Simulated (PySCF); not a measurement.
This PySCF input asks for the NMR shieldings of `CN([Si@@H](N=C)[AsH]C)C`, C4H13AsN2Si; the geometry comes from GFN2-xTB.

```python
import basis_set_exchange as bse
import numpy as np
from pyscf import gto, dft
from pyscf.prop import nmr

atoms = """
C     0.125921    2.627659   -0.371176
N     0.731656    1.561898   -0.607468
Si    0.331363   -0.101088   -0.365092
As    1.542483   -0.778458    1.491444
C     3.276427   -0.136860    0.814766
N    -1.348227   -0.393133   -0.085188
C    -1.825735   -1.538670    0.645320
C    -2.317222    0.103236   -1.026600
H    -0.895116    2.690219    0.016375
H     0.622054    3.577717   -0.559973
H     0.805380   -0.617681   -1.668778
H     1.701092   -2.174124    0.931123
H     3.306934    0.948308    0.904476
H     4.098167   -0.549605    1.401393
H     3.422756   -0.396274   -0.231446
H    -2.742537   -1.281371    1.184221
H    -1.070635   -1.854360    1.369082
H    -2.047710   -2.383153   -0.019802
H    -2.602504   -0.662383   -1.758376
H    -1.900890    0.950934   -1.562928
H    -3.222576    0.424132   -0.501843
"""
names = dict.fromkeys(["C", "N", "Si", "As", "H"], "pcSseg-1")
basis = {el: gto.basis.parse(bse.get_basis(n, elements=[el], fmt="nwchem")) for el, n in names.items()}
mol = gto.M(atom=atoms, basis=basis, charge=0, verbose=0)
mf = dft.RKS(mol, xc="PBE0")
mf.grids.level = 2
mf.grids.alignment = dft.numint.BLKSIZE   # the property module wants whole blocks of grid points
mf.conv_tol = 1e-9
mf.kernel()

calc = nmr.RKS(mf)   # GIAO
C = mf.mo_coeff
Co = C[:, mf.mo_occ > 0]
resp = mf.gen_response(singlet=True, hermi=2)
def vind(x):   # induced exchange potential for any number of trial vectors
    d = np.einsum("pi,xij,qj->xpq", C, 2 * x.reshape(-1, C.shape[1], Co.shape[1]), Co, optimize=True)
    return np.einsum("xpq,pi,qj->xij", resp(d - d.transpose(0, 2, 1)), C, Co, optimize=True).ravel()
mo1, _ = nmr.rhf.solve_mo1(calc, with_cphf=vind)
sigma = calc.kernel(mo1)
for i, s in enumerate(sigma):   # ppm
    w = np.linalg.eigvalsh((s + s.T) / 2)
    print("%2d %-2s iso %8.1f  s11 %8.1f  s22 %8.1f  s33 %8.1f" % (i, mol.atom_pure_symbol(i), w.mean(), *w))
```

Problem. What are the results?

Solution. 
```
 0 C  iso     14.9  s11    -80.8  s22     -6.8  s33    132.3
 1 N  iso   -162.7  s11   -548.0  s22   -199.5  s33    259.3
 2 Si iso    363.5  s11    328.4  s22    345.5  s33    416.4
 3 As iso   1810.4  s11   1661.7  s22   1779.0  s33   1990.4
 4 C  iso    188.8  s11    177.6  s22    191.4  s33    197.4
 5 N  iso    236.5  s11    217.1  s22    222.9  s33    269.6
 6 C  iso    146.4  s11    125.8  s22    130.9  s33    182.4
 7 C  iso    147.7  s11    121.0  s22    135.9  s33    186.2
 8 H  iso     22.9  s11     20.5  s22     21.9  s33     26.4
 9 H  iso     23.0  s11     21.5  s22     22.7  s33     24.7
10 H  iso     25.6  s11     21.7  s22     24.7  s33     30.4
11 H  iso     29.0  s11     21.5  s22     25.5  s33     40.1
12 H  iso     31.0  s11     24.9  s22     28.6  s33     39.6
13 H  iso     30.8  s11     24.5  s22     27.5  s33     40.4
14 H  iso     30.0  s11     23.3  s22     28.4  s33     38.3
15 H  iso     29.3  s11     25.1  s22     26.3  s33     36.3
16 H  iso     29.0  s11     22.4  s22     32.0  s33     32.7
17 H  iso     29.3  s11     25.1  s22     26.8  s33     36.2
18 H  iso     29.4  s11     24.7  s22     26.8  s33     36.6
19 H  iso     28.9  s11     23.4  s22     28.3  s33     35.0
20 H  iso     29.2  s11     24.6  s22     26.5  s33     36.5
```

These numbers come from an equivalent density-fitted implementation of the same equations, which agrees with the script to about 0.01 ppm for H and up to a few tenths of a ppm for heavy atoms, so last digits may differ.

Relativistic effects, spin–orbit coupling among them, are left out; they matter for As and for the light atoms bonded to it.

Size and cost of the density-fitted run: 232 basis functions, 100 s wall time on 1 thread of an Arm Neoverse N1, shared host; peak memory 1.1 GiB.
